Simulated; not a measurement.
Reaction (cleavage of the Al–B bond): `[CH3][AlH][BH]O` + `C[SiH2]O` → `[CH3][AlH][O][SiH2]C` + `BO`

Program: an electronic-structure code. Geometries: PBE0-D4/def2-TZVP. ΔE: electronic, gas phase. CCSD(T)/CBS is the MP2 limit (def2-TZVPP, def2-QZVPP) plus CCSD(T) − MP2 in def2-TZVPP, frozen cores. This one scheme is used for every species. DFT in def2-TZVPP. One conformer a species, not always the lowest.

```json
{"level": "ωB97M-V", "ΔE (kcal/mol)": "-51.9"}
{"level": "PBE", "ΔE (kcal/mol)": "-46.1"}
{"level": "r2SCAN", "ΔE (kcal/mol)": "-51.5"}
{"level": "MP2/def2-QZVPP", "ΔE (kcal/mol)": "-54.1"}
```

Question: What does CCSD(T)/CBS give? (Estimate.)

Answer: Computed: -51.5 kcal/mol. The listed levels differ from it by -0.4, 5.4, 0.0, -2.6 kcal/mol.

Largest T1 diagnostic among the species: 0.014.

The D4 term adds −1.0 kcal/mol with B3LYP and −0.6 kcal/mol with PBE0; it sums over pairs of atoms, weighted by their polarisabilities, and B3LYP, whose exchange is more repulsive, gets the larger term. In def2-TZVPP, CCSD(T) changes the Hartree–Fock value by +4.6 kcal/mol (the triples alone add +0.6 kcal/mol) and MP2 changes it by +2.2 kcal/mol. From PBE to PBE0 (25 % exact exchange), in def2-TZVPP and without D4, ΔE moves by −1.8 kcal/mol.

B3LYP here is the variant with VWN-RPA as its local correlation; programs differ in this.

CCSD(T)/CBS has its own doubt, a few kJ/mol and more with outer-core shells, so smaller differences from it don't rank the levels.

Wall-clock times of runs on species here (5 to 14 atoms): PBE0-D4/def2-TZVPP single point (4 runs), 0.65 to 3.3 s each on 2 to 4 threads; PBE0-D4/def2-TZVP vibrational analysis (3 runs), 13 s to 2.4 min each on 2 threads. They ran on AMD EPYC 9R45 or Arm Neoverse V1 (where recorded). Some hosts were shared with other jobs. The program was a development build.
